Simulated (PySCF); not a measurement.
Spectra and structures to be paired. Computed with TDDFT CAM-B3LYP/def2-SVPD, vertical, gas phase, core orbitals frozen in the response (PySCF 2.14.0, density-fitted response routines). Geometries: GFN2-xTB; one conformer of each isolated species. Triplets are in the Tamm–Dancoff approximation.

A. `C[SiH2]O[Si@@H](C)CCl`
B. `CC(=O)O[Si@@](C)(O)S`
C. `C=CC[Si@@H](O)N[SiH3]`
D. `C1[SiH2]O[Si@@H](CN)C1`

Lowest singlet levels (six at most, fewer where fewer were computed) with oscillator strengths:

1. 183 nm (f 0.027); 170 nm (f 0.005); 165 nm (f 0.006); 160 nm (f 0.004); 159 nm (f 0.004); 154 nm (f 0.083); T1 6.12 eV
2. 213 nm (f 0.018); 195 nm (f 0.025); 189 nm (f 0.001); 175 nm (f 0.013); 172 nm (f 0.024); 166 nm (f 0.005); T1 5.53 eV
3. 192 nm (f 0.001); 185 nm (f 0.246); 180 nm (f 0.089); 176 nm (f 0.025); 168 nm (f 0.024); 165 nm (f 0.007); T1 4.33 eV
4. 210 nm (f 0.001); 197 nm (f 0.010); 184 nm (f 0.064); 168 nm (f 0.017); 163 nm (f 0.009); 158 nm (f 0.014); T1 5.42 eV

**Question.** Match each spectrum to its molecule.

**Answer.** 1 = A, 2 = D, 3 = C, 4 = B.
- A: S1 at 6.76 eV, HOMO→LUMO (53%), HOMO→LUMO+1 (21%); Löwdin shares by element: HOMO chlorine 41%, carbon 21% or more, silicon 11% or more, oxygen 7% (atoms not listed hold the other 20%); LUMO carbon 25% or more, chlorine 20%, silicon 14% or more (atoms not listed hold the other 42%); HOMO -9.19 and LUMO 0.98 eV.
- B: S1 at 5.91 eV, HOMO-1→LUMO+1 (37%), HOMO-2→LUMO+1 (27%), HOMO-1→LUMO (15%); Löwdin shares by element: HOMO sulfur 78%, silicon 8%, hydrogen 7% or more; LUMO sulfur 18%, silicon 14%, carbon 14% or more, oxygen 10% or more (atoms not listed hold the other 43%); HOMO -8.81 and LUMO 0.75 eV.
- C: S1 at 6.44 eV, HOMO-1→LUMO (46%), HOMO→LUMO (36%); Löwdin shares by element: HOMO carbon 59%, nitrogen 10% (atoms not listed hold the other 30%); LUMO silicon 40%, hydrogen 16% or more (atoms not listed hold the other 44%); HOMO -8.49 and LUMO 0.93 eV.
- D: S1 at 5.82 eV, HOMO→LUMO (41%), HOMO→LUMO+3 (29%), HOMO→LUMO+2 (16%); Löwdin shares by element: HOMO nitrogen 49%, carbon 18% or more, silicon 10% or more, hydrogen 5% or more (atoms not listed hold the other 19%); LUMO silicon 36%, carbon 7% or more, oxygen 7% (atoms not listed hold the other 50%); HOMO -7.80 and LUMO 1.03 eV.
B and D have S1 within 0.10 eV of each other; their strongest listed levels stand at 6.74 eV (f 0.064) and 6.35 eV (f 0.025).

Cost: 4 timed runs behind this (TDDFT CAM-B3LYP/def2-SVPD; inputs of 16 to 18 atoms) needed 99 s to 2.4 min of wall time each, on one thread of Arm Neoverse N1 or Intel Xeon at 2.5 GHz. The hosts were shared with other jobs.
